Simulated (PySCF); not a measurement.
Isomers of C7H11F3O, mass 168.076 u with the commonest isotopes. Computed with PBE0-D3(BJ)/def2-SVP geometry optimisation, gas phase in PySCF 2.14.0. One conformer each, none proved a minimum here; rigid rotors.

Problem. Order these by out-of-plane moment Σ m c² = (Ia + Ib − Ic)/2, largest first.
A. `[F:1][CH2:2][C@@H:3]1[CH2:4][O:5][CH2:6][C@H:7]([CH:8]([F:9])[F:10])[CH2:11]1` with F1–C2–C3–C4 180°, C6–C7–C8–F9 57°, C2–C3–C4–O5 179°, C3–C4–O5–C6 62°, C4–O5–C6–C7 -61°, O5–C6–C7–C8 180°
B. `[F:1][C:2]([F:3])([F:4])[CH2:5][CH2:6][C@H:7]1[CH2:8][CH2:9][O:10][CH2:11]1` with C2–C5–C6–C7 179°, C5–C6–C7–C8 64°, C6–C7–C8–C9 152°, C7–C8–C9–O10 -9°, C8–C9–O10–C11 -16°, C9–O10–C11–C7 35°
C. `[CH3:1][C@@H:2]1[CH2:3][CH2:4][CH2:5][C@@H:6]1[O:7][C:8]([F:9])([F:10])[F:11]` with C5–C6–O7–C8 103°, C1–C2–C3–C4 -163°, C2–C3–C4–C5 18°, C3–C4–C5–C6 8°, C4–C5–C6–O7 83°

Solution. C (80.21 u·Å²), B (57.36 u·Å²), A (53.25 u·Å²).

Problem. Order these by rotational constant A, smallest first.
A. `[F:1][C:2]([F:3])([F:4])[CH2:5][CH2:6][C@H:7]1[CH2:8][CH2:9][O:10][CH2:11]1` with C2–C5–C6–C7 179°, C5–C6–C7–C8 64°, C6–C7–C8–C9 152°, C7–C8–C9–O10 -9°, C8–C9–O10–C11 -16°, C9–O10–C11–C7 35°
B. `[F:1][CH2:2][C@@H:3]1[CH2:4][O:5][CH2:6][C@H:7]([CH:8]([F:9])[F:10])[CH2:11]1` with F1–C2–C3–C4 180°, C6–C7–C8–F9 57°, C2–C3–C4–O5 179°, C3–C4–O5–C6 62°, C4–O5–C6–C7 -61°, O5–C6–C7–C8 180°
C. `[CH3:1][C@@H:2]1[CH2:3][CH2:4][CH2:5][C@@H:6]1[O:7][C:8]([F:9])([F:10])[F:11]` with C5–C6–O7–C8 103°, C1–C2–C3–C4 -163°, C2–C3–C4–C5 18°, C3–C4–C5–C6 8°, C4–C5–C6–O7 83°

Solution. B (1752 MHz), C (1788 MHz), A (2948 MHz).

Problem. Order these by radius of gyration √(Σ m r²/M), smallest first.
A. `[F:1][CH2:2][C@@H:3]1[CH2:4][O:5][CH2:6][C@H:7]([CH:8]([F:9])[F:10])[CH2:11]1` with F1–C2–C3–C4 180°, C6–C7–C8–F9 57°, C2–C3–C4–O5 179°, C3–C4–O5–C6 62°, C4–O5–C6–C7 -61°, O5–C6–C7–C8 180°
B. `[CH3:1][C@@H:2]1[CH2:3][CH2:4][CH2:5][C@@H:6]1[O:7][C:8]([F:9])([F:10])[F:11]` with C5–C6–O7–C8 103°, C1–C2–C3–C4 -163°, C2–C3–C4–C5 18°, C3–C4–C5–C6 8°, C4–C5–C6–O7 83°
C. `[F:1][C:2]([F:3])([F:4])[CH2:5][CH2:6][C@H:7]1[CH2:8][CH2:9][O:10][CH2:11]1` with C2–C5–C6–C7 179°, C5–C6–C7–C8 64°, C6–C7–C8–C9 152°, C7–C8–C9–O10 -9°, C8–C9–O10–C11 -16°, C9–O10–C11–C7 35°

Solution. B (2.241 Å), A (2.480 Å), C (2.781 Å).

| SMILES | point group | Ia (u·Å²) | Ib (u·Å²) | Ic (u·Å²) | κ | μa (D) | μb (D) | μc (D) |
| --- | --- | --- | --- | --- | --- | --- | --- | --- |
| FC(F)(F)CC[C@H]1CCOC1 | C1 | 171.40 | 1185.75 | 1242.43 | -0.98 | 0.73 | 1.08 | 0.43 |
| C[C@@H]1CCC[C@@H]1OC(F)(F)F | C1 | 282.63 | 641.86 | 764.07 | -0.78 | 2.35 | 0.15 | 0.99 |
| FC[C@@H]1COC[C@H](C(F)F)C1 | C1 | 288.45 | 798.33 | 980.28 | -0.81 | 1.35 | 0.04 | 0.08 |

Run times: 3 timed runs behind this (PBE0-D3(BJ)/def2-SVP geometry optimisation; inputs of 22 atoms) took 2.2 to 24 min of wall time each, on 1 to 2 threads of Intel Xeon at 2.5 GHz or Intel Xeon at 2.8 GHz (where recorded). Some hosts were shared with other jobs, which can slow a run.
